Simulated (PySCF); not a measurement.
Geometry:
| atom | x (Å) | y (Å) | z (Å) |
| --- | --- | --- | --- |
| Mo1 | 0.011 | -0.016 | 0.027 |
| Se2 | -0.005 | -0.023 | 2.221 |
| Br3 | 2.387 | -0.017 | -0.558 |
| Br4 | 0.016 | 2.354 | -0.578 |
| Br5 | -2.357 | -0.012 | -0.590 |
| Br6 | 0.011 | -2.382 | -0.592 |

Geometry: PBE0-D3(BJ)/def2-SVP; GIAO absolute shieldings from PySCF 2.14.0 with density-fitted response routines, gas phase, scalar relativity only through the core potential, averaged over equivalent atoms.

At PBE0/pcSseg-1 (def2-TZVP on Mo) (245 basis functions, 110 s wall time on 1 thread of an Arm Neoverse V1, shared host):
```csv
atoms,σ (ppm)
Se2,-1604.1
Br3/Br4/Br5/Br6,613.5
```

What do these become at B3LYP/pcSseg-1 (def2-TZVP on Mo)?

Results:


| atoms | σ at B3LYP/pcSseg-1 (def2-TZVP on Mo) | change |
| --- | --- | --- |
| Se2 | -1581.3 | +22.8 |
| Br3/Br4/Br5/Br6 | 527.7 | -85.8 |

The largest change is at Br3/Br4/Br5/Br6 (bromine bonded to Mo). Cost: 245 basis functions, 80 s wall time on 1 thread of an Arm Neoverse V1, shared host.

Mo is described by an effective core potential, so it has no shielding of its own here; spin–orbit effects on the atoms bonded to it, which can be large, are absent, and the values of these neighbours are rough. Relativistic effects, spin–orbit coupling among them, are left out; they matter for Br, Se and for the light atoms bonded to it.
